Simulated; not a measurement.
Consider the ligand exchange at the Si–C bond: `NC(O)(O)[SiH2]F` + `NBO` → `NBO[SiH2]F` + `NC(O)O`.

Isolated molecules relaxed with PBE0-D4/def2-TZVP; ΔE leaves out vibrations. CCSD(T)/CBS is the MP2 limit (def2-TZVPP, def2-QZVPP) plus CCSD(T) − MP2 in def2-TZVPP, frozen cores. This one scheme is used for every species. Functionals use def2-TZVPP. Each species was taken in one conformer, which may not be the lowest.

```json
{"level": "PBE0-D4", "ΔE (eV)": "-1.41"}
{"level": "ωB97X-V", "ΔE (eV)": "-1.47"}
{"level": "r2SCAN", "ΔE (eV)": "-1.48"}
{"level": "CCSD/CBS(def2)", "ΔE (eV)": "-1.56"}
```

(1) What does CCSD(T)/CBS give? (An estimate is asked.)

Largest T1 diagnostic among the species: 0.012.

Answers

(1) The program gave: -1.51 eV. The listed levels differ from it by 0.10, 0.04, 0.03, -0.05 eV.

From PBE to PBE0 (25 % exact exchange), in def2-TZVPP and without D4, ΔE moves by −0.11 eV. The D4 term adds +0.06 eV with B3LYP and +0.03 eV with PBE0; it sums over pairs of atoms, weighted by their polarisabilities, and B3LYP, whose exchange is more repulsive, gets the larger term.

B3LYP here is the variant with VWN-RPA as its local correlation; programs differ in this.

CCSD(T)/CBS has its own doubt, a few kJ/mol and more with outer-core shells, so smaller differences from it don't rank the levels.

Wall times of runs on species here (7 to 12 atoms): PBE0-D4/def2-TZVPP single point (4 runs), 1.8 to 8.5 s each; CCSD(T)/def2-TZVPP single point (4 runs), 18 s to 7.5 min each. They ran on 2 to 4 threads of various Arm Neoverse and Intel Xeon processors (where recorded). Some hosts were shared with other jobs. The program was a development build.
